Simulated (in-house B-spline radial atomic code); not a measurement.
Ionisation energies with and without relativity, with size and susceptibility from the Dirac run. Dirac energy differences include first-order Breit, QED and recoil terms. NIST's values go from ground level to ground level; the uncertainty of those that are theory runs from under 0.1 % in few-electron ions to several per cent in heavy many-electron ones. Computed with an all-electron radial atomic-structure program (B-spline basis): non-relativistic Hartree-Fock and Dirac-Hartree-Fock, averages of the configuration (point nuclei without relativity, finite nuclei with it).

For ions that NIST doesn't list, the configuration is carried over from the isoelectronic series.

```
ion           configuration     configuration after  ionisation non-relativistic (eV)  ionisation Dirac Breit and QED (eV)  tabulated value (eV)  radius at density 0.001 (bohr)  diamagnetic susceptibility (10⁻⁶ cm³/mol)
  F            [He] 2s2 2p5            [He] 2s2 2p4                            17.124                               17.108              17.42282                           3.035                                       -8.1
 Mg                [Ne] 3s2                [Ne] 3s1                             6.608                                6.617              7.646236                           4.586                                    -23.389
 Sc            [Ar] 3d1 4s2            [Ar] 3d1 4s1                             5.489                                5.520               6.56149                           5.034                                     -41.81
 Cu           [Ar] 3d10 4s1               [Ar] 3d10                                 ?                                    ?                     ?                               ?                                          ?
 Tb            [Xe] 4f9 6s2            [Xe] 4f9 6s1                             4.582                                4.856                5.8638                           5.292                                    -67.058
 Yb           [Xe] 4f14 6s2           [Xe] 4f14 6s1                                 ?                                    ?                     ?                               ?                                          ?
 Pb  [Xe] 4f14 5d10 6s2 6p2  [Xe] 4f14 5d10 6s2 6p1                             6.207                                6.155               7.41668                             4.8                                    -59.221
 Fm           [Rn] 5f12 7s2           [Rn] 5f12 7s1                             4.413                                5.328                   6.5                           5.132                                    -72.842
 Cn      [Rn] 5f14 6d10 7s2      [Rn] 5f14 6d10 7s1                             6.240                               11.573                     -                           4.299                                    -61.767
```

Question: Fill in the row of Cu.

Answer: ionisation non-relativistic (eV): 6.408; ionisation Dirac Breit and QED (eV): 6.560; tabulated value (eV): 7.72638; radius at density 0.001 (bohr): 4.113; diamagnetic susceptibility (10⁻⁶ cm³/mol): -25.148.

Question: Fill in the row of Yb.

Answer: ionisation non-relativistic (eV): 4.785; ionisation Dirac Breit and QED (eV): 5.142; tabulated value (eV): 6.25416; radius at density 0.001 (bohr): 5.166; diamagnetic susceptibility (10⁻⁶ cm³/mol): -60.871.

Cost: 36 timed runs behind this needed 0.03 to 2.6 s of wall time each (median 0.47 s), on one thread (processor not recorded).
